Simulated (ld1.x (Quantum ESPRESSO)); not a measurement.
# Al (Z = 13) TM: all-electron and pseudo phase curves

| Property | Result |
| --- | --- |
| Element | aluminium (Al) |
| Generator | ld1.x (Quantum ESPRESSO) 7.5 |
| Type | norm-conserving Troullier–Martins (Kleinman–Bylander form) |
| Functional | LDA (PZ) |
| Relativity | scalar-relativistic |
| Frozen core | [Ne] |
| Valence charge | 3 |
| Reference configuration | 3s2 3p1 |
| Partial waves | 3s (bound): rc 2.00 bohr; 3p (bound): rc 1.80 bohr; 3d channel at 0.3 Ry: rc 2.05 bohr |
| Local potential | all-electron potential smoothed inside 1.35 bohr (lloc = -1) |
| Core correction | a·sin(br)/r model core, default radius (core density twice the valence density) |

The phase is arctan(r·u′/u) with u = r·R(r), unwrapped; energies in Ry, scanned from -3 to 5 Ry. A pole is an energy at which the radial function vanishes at the test radius. The pseudo phase is shifted by a multiple of π to meet the all-electron one at the reference energy, and phase errors are pseudo minus all-electron; the curves can meet again beyond the range given. Levels narrower than the energy grid can be missing from the lists of poles.

```tsv
channel	radius (bohr)	reference energy (Ry)	poles, all-electron	poles, pseudo	unbroken range about the reference energy with phases within 0.05 rad	phase error 1 Ry above the reference energy (rad)
s	2.26	-0.58	1.70	1.15, 2.85	below 0.9	-0.022
p	2.26	-0.20	2.54	2.13	below 2.1	-0.023
d	2.26	0.30	3.11	3.16	the whole range	+0.003
```

Phases in the p channel:

```json
{"E (Ry)": "-3.00", "all-electron": "1.287", "pseudo": "1.282"}
{"E (Ry)": "-2.52", "all-electron": "1.254", "pseudo": "1.249"}
{"E (Ry)": "-2.04", "all-electron": "1.208", "pseudo": "1.203"}
{"E (Ry)": "-1.56", "all-electron": "1.139", "pseudo": "1.134"}
{"E (Ry)": "-1.08", "all-electron": "1.023", "pseudo": "1.019"}
{"E (Ry)": "-0.60", "all-electron": "0.791", "pseudo": "0.789"}
{"E (Ry)": "-0.12", "all-electron": "0.233", "pseudo": "0.233"}
{"E (Ry)": "0.36", "all-electron": "-0.659", "pseudo": "-0.672"}
{"E (Ry)": "0.84", "all-electron": "-1.147", "pseudo": "-1.171"}
{"E (Ry)": "1.32", "all-electron": "-1.356", "pseudo": "-1.387"}
{"E (Ry)": "1.80", "all-electron": "-1.468", "pseudo": "-1.508"}
{"E (Ry)": "2.28", "all-electron": "-1.540", "pseudo": "-1.596"}
{"E (Ry)": "2.76", "all-electron": "-1.594", "pseudo": "-1.679"}
{"E (Ry)": "3.24", "all-electron": "-1.641", "pseudo": "-1.787"}
{"E (Ry)": "3.72", "all-electron": "-1.685", "pseudo": "-1.998"}
{"E (Ry)": "4.20", "all-electron": "-1.734", "pseudo": "-2.780"}
{"E (Ry)": "4.68", "all-electron": "-1.794", "pseudo": "-4.097"}
```

Timing: the run behind this needed 2.4 s of wall time on one thread (processor not recorded).
